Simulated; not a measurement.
Compare A (`[SiH3]CC([SiH3])Cl`) with its isomer B (`C[SiH2][SiH](C)Cl`).

Computed with an electronic-structure code on PBE0-D4/def2-TZVP structures; ΔE is electronic, products minus reactants. CCSD(T)/CBS adds triple-zeta CCSD(T) − MP2 to the extrapolated MP2 energy (def2 sets, frozen cores). Functionals use def2-TZVPP. B3LYP here is the variant with VWN-RPA as its local correlation; programs differ in this. Each species was taken in one conformer, which may not be the lowest.

A:

```xyz
14

Si    0.6508    1.8287   -0.1091
C     0.9768    0.0229   -0.5561
C     0.2985   -0.9883    0.3442
Si   -1.5939   -1.0096    0.2938
Cl    0.8111   -2.6679   -0.1001
H     0.8237    2.0301    1.3549
H     1.6270    2.6803   -0.8371
H    -0.7241    2.2448   -0.4876
H     0.6781   -0.1330   -1.5979
H     2.0620   -0.1245   -0.5208
H     0.6333   -0.8628    1.3766
H    -2.0281   -1.1886   -1.1143
H    -2.1187    0.2838    0.8113
H    -2.0965   -2.1159    1.1423
```

B:

Z-matrix (Å, degrees):
```
C
Si 1 1.874
H 1 1.092 2 110.8
H 1 1.092 2 110.2 3 -119.6
H 1 1.092 2 110.9 3 120.3
Si 2 2.341 1 111.0 3 62.3
H 2 1.492 1 110.8 3 -58.7
H 2 1.491 1 110.7 3 -177.8
Cl 6 2.079 2 106.6 1 52.0
C 6 1.864 2 114.1 1 171.9
H 6 1.489 2 111.2 1 -62.9
H 10 1.094 6 110.0 2 63.2
H 10 1.092 6 110.8 2 -56.6
H 10 1.092 6 110.7 2 -177.1
```

Which is lower in electronic energy at CCSD(T)/CBS, and by how much? (An estimate is asked.)

The calculation gave: B, by 53.0 kcal/mol.

Give E(B) − E(A) in kcal/mol with CCSD/def2-TZVPP, HF/def2-TZVPP, B3LYP, B3LYP-D4, ωB97M-V, r2SCAN-D4, PBE-D4. (Best estimate.)

The program gave: CCSD/def2-TZVPP -52.6, HF/def2-TZVPP -54.0, B3LYP -54.3, B3LYP-D4 -53.2, ωB97M-V -52.8, r2SCAN-D4 -55.7, PBE-D4 -54.4. None reverses the order clearly.

Largest T1 diagnostic: 0.011.

From PBE to PBE0 (25 % exact exchange), in def2-TZVPP and without D4, E(B) − E(A) moves by −0.8 kcal/mol. In def2-TZVPP, CCSD(T) changes the Hartree–Fock value by +2.0 kcal/mol (the triples alone add +0.6 kcal/mol) and MP2 changes it by +1.4 kcal/mol.

Wall-clock times of runs on species here (14 atoms): PBE0-D4/def2-TZVPP single point (2 runs), 1.5 to 1.8 s each; PBE-D4/def2-TZVPP single point (2 runs), 1.9 to 2 s each; B3LYP-D4/def2-TZVPP single point (2 runs), 2.2 to 2.3 s each; wB97M-V/def2-TZVPP single point (2 runs), 3 to 3.1 s each; CCSD(T)/def2-TZVPP single point (2 runs), 3.8 to 4.2 s each; PBE0-D4/def2-TZVP relaxation (2 runs), 19 to 20 s each. They ran on one NVIDIA H100 GPU, with 2 threads of AMD EPYC 7R13. The hosts and some GPUs were shared, so the times are rough. The program was a development build.
